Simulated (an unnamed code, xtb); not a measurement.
**Relative energy of two isomers of CH5FOSi+**

We compare X, the doublet with the links of `[CH2][Si@@H]([OH2+])F`, with Y, the doublet with the links of `C[OH+][SiH]F`. Both are isolated ions in the gas phase, relaxed with B3LYP-D3(BJ)/def2-SVP; the shapes shown needn't be the lowest conformers.

X (Å):

```xyz
9

C    -0.7868   -1.0469    0.7174
F    -0.7309   -0.1644   -2.0038
O     1.6127   -0.3446   -0.7541
Si   -0.1855    0.1194   -0.5287
H     2.2506    0.2264   -1.2284
H    -0.6233   -0.8903    1.7900
H     1.9205   -1.2727   -0.7685
H     0.0078    1.5479   -0.2625
H    -1.4003   -1.9127    0.4413
```

Y (Å):

```xyz
9

C     0.5071    0.3016   -0.6253
F    -2.7920   -1.5183   -1.9953
O    -0.6387   -0.3107   -1.3363
Si   -2.2856   -0.7757   -0.6672
H     0.5965    1.3458   -0.9479
H     1.3986   -0.2892   -0.8661
H     0.2783    0.2359    0.4447
H    -0.5160   -0.3798   -2.3048
H    -1.9146   -1.7166    0.4361
```

Energies in hartree; the thermal terms are from B3LYP-D3(BJ)/def2-SVP harmonic frequencies (ideal gas, rigid rotor, one conformer each, 298.15 K, 1 atm) and include the zero-point energy:

|  | X | Y |
| --- | --- | --- |
| E, CCSD(T)/def2-SVP | −504.175956 | −504.156414 |
| E, MP2/def2-SVP | −504.127422 | −504.107781 |
| E, MP2/def2-TZVPP | −504.673548 | −504.649725 |
| zero-point energy | 0.060658 | 0.064026 |
| H(298 K) − E | 0.068333 | 0.071390 |
| G(298 K) − E | 0.030478 | 0.032789 |

Correct the CCSD(T) difference for the basis set by the MP2 change, then work out ΔE, ΔE₀, ΔH and ΔG for X → Y in kcal/mol (1 Eh = 627.51 kcal/mol) and the equilibrium ratio [Y]/[X].

1. Differences Y − X: CCSD(T) +0.019542, MP2 in the small set +0.019641, MP2 in the large set +0.023823 Eh.
2. ΔE = +0.019542 + (+0.023823 − (+0.019641)) = +0.023724 Eh = +14.89 kcal/mol.
3. ΔE₀ = ΔE + ΔZPE = +0.023724 + (+0.003368) Eh = +17.00 kcal/mol.
4. ΔH = ΔE + (+0.003057) Eh = +16.81 kcal/mol.
5. ΔG = ΔE + (+0.002311) Eh = +16.34 kcal/mol, so ΔS = (ΔH − ΔG)/T = +6.6 J/(mol K).
6. kT = 0.9442 mEh, so K = [Y]/[X] = exp(−ΔG/kT) = exp(−27.57) ≈ 1.1 × 10^−12.

Structure X is favoured at this temperature. An error of 1 kcal/mol in ΔG would change K by a factor of 5.4. GFN2-xTB, HF/STO-3G gave ΔE the other sign. Mirror images and further conformers aren't counted.

As drawn, Y has 1 C–O, 1 C–H in place of 1 C–Si, 1 O–H.

Other levels gave ΔE = −9.3 (GFN2-xTB); −4.7 (HF/STO-3G, GFN2-xTB geometries); +14.1 (r2SCAN-D4/def2-SVP, GFN2-xTB geometries); +11.1 (B3LYP-D3(BJ)/def2-SVP); +16.5 (HF/def2-SVP); +12.3 (MP2/def2-SVP); +12.3 (CCSD(T)/def2-SVP) kcal/mol. Open shells are spin-unrestricted. The correlated steps freeze 8 core orbitals. Programs: unnamed code, xtb 6.7.1.

Wall-clock times with 9 atoms in the input: unnamed code (12 runs), 1.1 s to 3.4 min each. They ran on 2 threads of Intel Xeon at 2.5 GHz (Skylake/Cascade Lake). Each time covers all that its run computed. The hosts were shared, so the times are rough. The unnamed code was a development build.
